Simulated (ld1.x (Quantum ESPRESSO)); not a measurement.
**Building the PAW potential for germanium (PBEsol, scalar-relativistic).**

- Element: Ge
- Generator: ld1.x (Quantum ESPRESSO) 7.5
- Type: PAW
- Functional: PBEsol
- Relativity: scalar-relativistic
- Frozen core: [Ar]
- Valence charge: 14
- Reference configuration: 3d10 4s2 4p0.5 (charge +1.5)
- Partial waves: 4s (bound): rcut 1.55, rcutus 1.85 bohr; 4s channel at 0.1 Ry: rcut 1.55, rcutus 1.85 bohr; 4p (bound): rcut 1.35, rcutus 1.75 bohr; 4p channel at 0.7 Ry: rcut 1.35, rcutus 1.75 bohr; 3d (bound): rcut 0.60, rcutus 0.70 bohr; 3d channel at -0.75 Ry: rcut 0.60, rcutus 0.70 bohr
- Local potential: all-electron potential smoothed inside 0.55 bohr (lloc = -2)
- Core correction: Bessel-smoothed model core inside 0.50 bohr
- Augmentation charge: GAUSS, radius 0.60 bohr

Q: Does the generator finish with these settings?

A: Yes, a potential is produced and its reference levels are reproduced.

Q: Estimate the cutoffs (Ry, on a coarse ladder) from which the occupation-weighted sum of valence levels, in a spherical-Bessel basis at the reference potential, stays within 10 and 1 mRy of its value at 400 Ry.

A: over 300 Ry and over 300 Ry.

Q: What does a ghost test show?

A: Ghost states, extra bound levels that the all-electron valence spectrum of the same l lacks: s at -8721.4 eV, p at -78.5 eV. A true bound ghost makes a file unfit for plane-wave use.

Q: Is the overlap operator S = 1 + Σ q|β⟩⟨β| positive definite (Bessel basis up to 400 Ry)?

A: Barely: its lowest eigenvalue is 0.012 (s channel).

Q: Which valence shell sets the plane-wave cutoff?

A: 3d: its level needs over 300 Ry to come within 1 mRy, against 18 Ry for 4s.

Q: Tests: 3d10 4s2 4p2; 3d10 4s2 4p1; 3d10 4s2 4p0; 3d10 4s2 4p1.5; 3d9 4s2 4p2; 3d10 4s0 4p4; 3d10 4s1 4p0. Which has the largest error in its energy relative to the reference configuration, and how large is it?

A: 3d9 4s2 4p2, with -160 meV (all-electron minus pseudo) on +24.58 eV.

Time and hardware: the run behind this took 2.6 s of wall time on one thread (processor not recorded).
